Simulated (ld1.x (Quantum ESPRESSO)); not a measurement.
# Logarithmic derivatives: Cm, ultrasoft

- Element: Cm (Z = 96)
- Generator: ld1.x (Quantum ESPRESSO) 7.5
- Type: ultrasoft
- Functional: PBEsol
- Relativity: scalar-relativistic
- Frozen core: [Rn]
- Valence charge: 10
- Reference configuration: 5f7 6d1 7s1 7p0 (charge +1)
- Partial waves: 7s (bound): rcut 2.55, rcutus 3.45 bohr; 7s channel at -0.15 Ry: rcut 2.55, rcutus 3.45 bohr; 7p (bound, empty): rcut 1.40, rcutus 1.65 bohr; 7p channel at 1.6 Ry: rcut 1.40, rcutus 1.65 bohr; 6d (bound): rcut 2.50, rcutus 3.35 bohr; 6d channel at 0.55 Ry: rcut 2.50, rcutus 3.35 bohr; 5f (bound): rcut 1.10, rcutus 1.25 bohr; 5f channel at -0.35 Ry: rcut 1.10, rcutus 1.25 bohr
- Local potential: all-electron potential smoothed inside 1.15 bohr (lloc = -2)
- Core correction: Bessel-smoothed model core, default radius (core density twice the valence density)
- Augmentation charge: built from norm-conserving waves at rcut, not smoothed further

The phase is arctan(r·u′/u) with u = r·R(r), unwrapped; energies in Ry, scanned from -3 to 5 Ry. A pole is an energy at which the radial function vanishes at the test radius. The pseudo phase is shifted by a multiple of π to meet the all-electron one at the reference energy, and phase errors are pseudo minus all-electron; the curves can meet again beyond the range given. Levels narrower than the energy grid can be missing from the lists of poles.

Task: For each channel, where are the poles, and over which energies does the pseudopotential scatter like the atom?

Result:

```csv
channel,radius (bohr),reference energy (Ry),"poles, all-electron","poles, pseudo",unbroken range about the reference energy with phases within 0.05 rad,phase error 1 Ry above the reference energy (rad)
s,3.73,-0.73,"0.15, 4.77","0.15, 4.74",-1.8 to 2.0,+0.000
p,3.73,-0.40,"-2.35, 1.31","-2.36, 1.31",above -2.4,+0.000
d,3.73,-0.58,"-0.25, 3.15","-1.35, -0.26, 1.53",-0.7 to 0.8,+0.001
f,3.73,-0.97,"-0.96, 1.85","-0.96, 1.85",the whole range,-0.000
```

Note: ghost state, extra bound levels that the all-electron valence spectrum of the same l lacks: p at -32.5 eV (s, d not tested). A true bound ghost makes a file unfit for plane-wave use. Its overlap operator is not positive definite in a basis up to 400 Ry (lowest eigenvalue s -0.32, d -0.69), so the file is unfit for use: the generalised eigenproblem breaks down once the basis is large enough, and its test numbers describe a broken file. The 7p radius (1.40 bohr) lies inside the outermost node of the all-electron wave (2.03 bohr), which a nodeless pseudo-wave cannot match soundly.

Phases in the d channel:

```json
{"E (Ry)": "-3.00", "all-electron": "1.399", "pseudo": "4.548"}
{"E (Ry)": "-2.76", "all-electron": "1.390", "pseudo": "4.541"}
{"E (Ry)": "-2.52", "all-electron": "1.379", "pseudo": "4.532"}
{"E (Ry)": "-2.28", "all-electron": "1.365", "pseudo": "4.523"}
{"E (Ry)": "-2.04", "all-electron": "1.347", "pseudo": "4.514"}
{"E (Ry)": "-1.80", "all-electron": "1.324", "pseudo": "4.508"}
{"E (Ry)": "-1.56", "all-electron": "1.291", "pseudo": "4.537"}
{"E (Ry)": "-1.32", "all-electron": "1.238", "pseudo": "0.739"}
{"E (Ry)": "-1.08", "all-electron": "1.131", "pseudo": "1.035"}
{"E (Ry)": "-0.84", "all-electron": "0.785", "pseudo": "0.719"}
{"E (Ry)": "-0.60", "all-electron": "-0.875", "pseudo": "-0.876"}
{"E (Ry)": "-0.36", "all-electron": "-1.483", "pseudo": "-1.489"}
{"E (Ry)": "-0.12", "all-electron": "-1.640", "pseudo": "-1.647"}
{"E (Ry)": "0.12", "all-electron": "-1.732", "pseudo": "-1.736"}
{"E (Ry)": "0.36", "all-electron": "-1.819", "pseudo": "-1.819"}
{"E (Ry)": "0.60", "all-electron": "-1.935", "pseudo": "-1.937"}
{"E (Ry)": "0.84", "all-electron": "-2.144", "pseudo": "-2.227"}
{"E (Ry)": "1.08", "all-electron": "-2.669", "pseudo": "-3.612"}
{"E (Ry)": "1.32", "all-electron": "-3.674", "pseudo": "-4.514"}
{"E (Ry)": "1.56", "all-electron": "-4.216", "pseudo": "-4.730"}
{"E (Ry)": "1.80", "all-electron": "-4.425", "pseudo": "-4.853"}
{"E (Ry)": "2.04", "all-electron": "-4.529", "pseudo": "-4.968"}
{"E (Ry)": "2.28", "all-electron": "-4.592", "pseudo": "-5.125"}
{"E (Ry)": "2.52", "all-electron": "-4.636", "pseudo": "-5.409"}
{"E (Ry)": "2.76", "all-electron": "-4.670", "pseudo": "-6.014"}
{"E (Ry)": "3.00", "all-electron": "-4.697", "pseudo": "-6.812"}
{"E (Ry)": "3.24", "all-electron": "-4.721", "pseudo": "-7.246"}
{"E (Ry)": "3.48", "all-electron": "-4.743", "pseudo": "-7.445"}
{"E (Ry)": "3.72", "all-electron": "-4.765", "pseudo": "-7.554"}
{"E (Ry)": "3.96", "all-electron": "-4.788", "pseudo": "-7.621"}
{"E (Ry)": "4.20", "all-electron": "-4.815", "pseudo": "-7.668"}
{"E (Ry)": "4.44", "all-electron": "-4.848", "pseudo": "-7.702"}
{"E (Ry)": "4.68", "all-electron": "-4.891", "pseudo": "-7.728"}
{"E (Ry)": "4.92", "all-electron": "-4.957", "pseudo": "-7.749"}
```

Cost: the calculation behind this needed 3.3 s of wall time on one thread (processor not recorded).
